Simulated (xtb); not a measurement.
sodium chloride (ClNa), singlet, at a GFN2-xTB geometry (such geometries of metal compounds can be far from the true shape).

xtb was given this input:
```
$ xtb mol.xyz --gfn 1 --etemp 5000 --json

# file mol.xyz
2

Na    -0.00000000    -0.00000000    -1.36328114
Cl     0.00000000     0.00000000     0.88212309
```

Task: What does this run give for the Mulliken partial charges in atom order, HOMO-LUMO gap?

Result: 
```
Item                                        Result
-----------------------------  -------------------
partial charges in atom order  Na1 0.72, Cl2 -0.72
HOMO-LUMO gap                              6.08 eV
```
